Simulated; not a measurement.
```yaml
crystal:
  periodic: [false, false, false]
  atoms:
    - {symbol: Hf, position_ang: [-0.035805, 0.029314, -0.043278]}
    - {symbol: C, position_ang: [0.079122, 0.342522, 2.125623]}
    - {symbol: C, position_ang: [0.439076, -0.876152, 2.567133]}
    - {symbol: H, position_ang: [-0.079827, 1.138214, 2.864154]}
    - {symbol: H, position_ang: [0.612067, -1.719109, 1.869230]}
    - {symbol: H, position_ang: [0.591456, -1.153175, 3.620802]}
    - {symbol: C, position_ang: [2.041916, -0.258962, -0.735549]}
    - {symbol: C, position_ang: [2.602000, 0.916547, -0.168294]}
    - {symbol: H, position_ang: [2.590195, -1.009664, -1.327276]}
    - {symbol: H, position_ang: [3.072369, 0.917710, 0.825134]}
    - {symbol: H, position_ang: [2.651272, 1.865543, -0.721752]}
    - {symbol: C, position_ang: [-0.892045, 1.736735, -1.107877]}
    - {symbol: C, position_ang: [-2.027343, 1.830301, -0.396338]}
    - {symbol: H, position_ang: [-0.688898, 2.484677, -1.882785]}
    - {symbol: H, position_ang: [-2.282624, 1.095390, 0.397607]}
    - {symbol: H, position_ang: [-2.802036, 2.602662, -0.509702]}
    - {symbol: C, position_ang: [-1.213081, -1.769412, -0.537613]}
    - {symbol: C, position_ang: [-1.023120, -1.856772, -1.864915]}
    - {symbol: H, position_ang: [-1.779352, -2.566726, -0.039968]}
    - {symbol: H, position_ang: [-0.466222, -1.079631, -2.425091]}
    - {symbol: H, position_ang: [-1.389158, -2.670030, -2.509244]}
basis:
  gaussian: {orbitals: def2-TZVP, initial_orbitals: start.molden}
magnetization: {spin_polarized: true, initial_magnetization: 2}
hamiltonian: {xc: {name: wB97X-V}}
scf: {omitted_lower_state_checks: [starts]}
output: {orbitals: {seedname: orbitals}}
```

The file start.molden holds the orbitals of an earlier run on this structure, at another level or in another basis.

```sh
$ dft run in.yaml --threads 4 --pin off --events-out ev --progress --plain --max-ram 4787MiB
```

(1) Does this run fit into the memory that it is given?

Results:

(1) No. It has 360 basis functions, and the program plans for 6 GiB where 5 GiB are given.

Run time: the wB97X-V/def2-TZVP single point behind this (21 atoms in its input) lasted 6 s of wall time on 4 threads of Arm Neoverse V2. The host was shared, so the time is rough. The program was a development build.
